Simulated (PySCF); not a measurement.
Spin–spin couplings to the heavy atom in SMILES c1c([N+](=O)[O-])c(Br)ccc1, C6H4BrNO2

Cartesian coordinates in Å; atom numbers follow the order of the lines, from 1:
```xyz
14

O     2.555   -0.058    1.783
N     2.168   -0.507    0.732
O     2.788   -1.259    0.012
C     0.812   -0.150    0.294
C     0.093   -1.148   -0.360
C    -1.213   -0.914   -0.770
C    -1.787    0.336   -0.545
C    -1.060    1.343    0.082
C     0.248    1.113    0.517
Br    1.171    2.546    1.301
H     0.587   -2.105   -0.534
H    -1.778   -1.704   -1.268
H    -2.811    0.538   -0.867
H    -1.499    2.329    0.239
```

Method: indirect couplings at PBE/pcJ-1 (dyall-v2z on Br), isolated molecule, finite nuclei, structure from PBE0-D3(BJ)/def2-SVP; PySCF 2.14 with density-fitted X2C routines.

Non-relativistic values:
```
    coupling         atoms  J (Hz)
1J(79Br,13C)     Br10 – C9  -191.1
2J(79Br,13C)     Br10 – C4    -6.9
2J(79Br,13C)     Br10 – C8     2.9
3J(79Br,15N)     Br10 – N2     2.6
3J(79Br,13C)     Br10 – C5    -3.9
3J(79Br,13C)     Br10 – C7     3.5
 3J(79Br,1H)    Br10 – H14     5.3
4J(79Br,17O)  Br10 – O1/O3    -8.7
4J(79Br,13C)     Br10 – C6     2.0
 4J(79Br,1H)    Br10 – H11     2.2
 4J(79Br,1H)    Br10 – H13     1.2
 5J(79Br,1H)    Br10 – H12     1.2
```

Problem. What do two-component X2C with spin–orbit coupling give?

Solution. 
| coupling | atoms | with spin–orbit (Hz) |
| --- | --- | --- |
| 1J(79Br,13C) | Br10 – C9 | -200.2 |
| 2J(79Br,13C) | Br10 – C4 | -8.6 |
| 2J(79Br,13C) | Br10 – C8 | 0.7 |
| 3J(79Br,15N) | Br10 – N2 | 2.5 |
| 3J(79Br,13C) | Br10 – C5 | -4.2 |
| 3J(79Br,13C) | Br10 – C7 | 3.1 |
| 3J(79Br,1H) | Br10 – H14 | 5.8 |
| 4J(79Br,17O) | Br10 – O1/O3 | -9.0 |
| 4J(79Br,13C) | Br10 – C6 | 2.2 |
| 4J(79Br,1H) | Br10 – H11 | 2.5 |
| 4J(79Br,1H) | Br10 – H13 | 1.3 |
| 5J(79Br,1H) | Br10 – H12 | 1.5 |

The largest listed coupling, 1J(79Br,13C), ends at 1.05 times its non-relativistic value. Equivalent partners are averaged, as under fast rotation. In the static structure 4J(79Br,17O) spreads over -16.9, -1.1 Hz. Couplings to strongly quadrupolar nuclei (79Br) are seldom resolved in solution.

Cost: of two timed runs behind this (PBE/pcJ-1 Br:dyall-v2z indirect spin-spin coupling; inputs of 14 atoms), the shorter needed 49 s of wall time and the longer 2.1 min, on one thread of Arm Neoverse V1 or Arm Neoverse V2. The hosts were shared with other jobs, which can slow a run.
